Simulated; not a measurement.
`C[SiH2][O][GeH2][CH3]`. The species carries charge 0 and has multiplicity 1. The geometry is a stationary point of PBE0-D4/def2-TZVP. It is one conformer, not always the lowest.

```xyz
15

C     0.631   -1.726    2.081
Si   -0.341   -0.256    1.478
O     0.492    0.605    0.365
Ge    0.604    0.501   -1.409
C    -0.811    1.595   -2.163
H     0.850   -2.416    1.262
H     1.579   -1.409    2.524
H     0.066   -2.272    2.841
H    -0.653    0.651    2.615
H    -1.632   -0.733    0.891
H     2.008    1.022   -1.759
H     0.459   -0.983   -1.809
H    -0.758    1.591   -3.253
H    -1.783    1.207   -1.856
H    -0.712    2.622   -1.808
```

Task: What is the dipole moment at PBE/def2-TZVPP? (Best estimate.)

Result: the program gave: 1.27 D, with components (-0.08, -0.24, -1.24) D in this frame, pointing from negative to positive charge.

Task: And with r2SCAN, B3LYP, ωB97M-V? (Estimate.)

Result: The calculation gave: r2SCAN 1.30 D, B3LYP 1.32 D, ωB97M-V 1.35 D.

Task: Give the Mulliken charges with PBE, ωB97M-V, r2SCAN in def2-TZVPP. (Best estimate.)

Result: Computed: 
```
atom    PBE  ωB97M-V  r2SCAN
  C1  -0.37    -0.44   -0.30
 Si2   0.41     0.42    0.51
  O3  -0.42    -0.50   -0.51
 Ge4   0.36     0.35    0.40
  C5  -0.37    -0.44   -0.29
  H6   0.10     0.11    0.07
  H7   0.11     0.12    0.08
  H8   0.10     0.11    0.07
  H9  -0.09    -0.06   -0.10
 H10  -0.10    -0.07   -0.11
 H11  -0.02     0.01   -0.02
 H12  -0.03     0.00   -0.03
 H13   0.11     0.13    0.08
 H14   0.11     0.13    0.08
 H15   0.11     0.13    0.09
```

B3LYP here is the variant with VWN-RPA as its local correlation; programs differ in this.

Wall times of runs on this molecule (15 atoms): PBE0-D4/def2-TZVPP single point, 5.5 s; wB97M-V/def2-TZVPP single point, 14 s; PBE0-D4/def2-TZVP relaxation, 1.9 min. They ran on one NVIDIA H100 GPU, with 2 threads of AMD EPYC 7R13. The hosts and some GPUs were shared with other jobs. The program was a development build.
